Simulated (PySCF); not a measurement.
**$^{19}$F chemical shifts**

- coordinates at the GFN2-xTB level
- GIAO PBE0/pcSseg-1 shieldings
- code: PySCF 2.14
- one computed conformer, relativity neglected, isolated molecule, rapidly exchanging positions averaged

Shieldings were converted by a linear fit to measured shifts: $^{19}$F: δ = 146.13 − 0.903σ +14.6 on sp3 carbon (rms 6.0 ppm, 223 shifts, 7.0 ppm with the 5 outliers that the fit left out vs CFCl3, solution or neat liquid). A few per cent of atoms miss by over 2 rms, more outside the fitted compound classes.

Question: Give the $^{19}$F shifts of `FC[SiH2][C@H](F)[SiH2][SiH3]`, `FC(F)C[SiH]([SiH3])[SiH3]`, `C[Si@H]([SiH2][SiH3])C(F)F`.

Answer: 
```tsv
compound	environment	δ (ppm)
[F:1][CH2:2][SiH2:3][C@H:4]([F:5])[SiH2:6][SiH3:7]	F5: fluorine on an sp3 carbon	-262.0
[F:1][CH2:2][SiH2:3][C@H:4]([F:5])[SiH2:6][SiH3:7]	F1: fluorine on an sp3 carbon	-269.6
FC(F)C[SiH]([SiH3])[SiH3]	fluorine of a CF2 group (×2)	-107.2
[CH3:1][Si@H:2]([SiH2:3][SiH3:4])[CH:5]([F:6])[F:7]	F6: fluorine of a CF2 group	-123.5
[CH3:1][Si@H:2]([SiH2:3][SiH3:4])[CH:5]([F:6])[F:7]	F7: fluorine of a CF2 group	-130.2
```

Question: Order these by $^{19}$F shift, lowest first.
A. C#CC[C@@](C)(F)C#C
B. CC#CC1=C(CF)C1
C. C=C(F)C(=C)C#CC
D. C#C[C@@H]1C(F)=C[C@H]1C

Answer: B (-224.0 ppm, fluorine on an sp3 carbon), A (-140.2 ppm, fluorine on an sp3 carbon), C (-115.0 ppm, vinylic fluorine), D (-89.2 ppm, vinylic fluorine).

Run times: 7 timed runs behind this (PBE0/pcSseg-1 NMR shielding; inputs of 15 to 17 atoms) took 24 to 69 s of wall time each (median 54 s), on one thread of Arm Neoverse N1 or Arm Neoverse V1. The hosts were shared with other jobs.
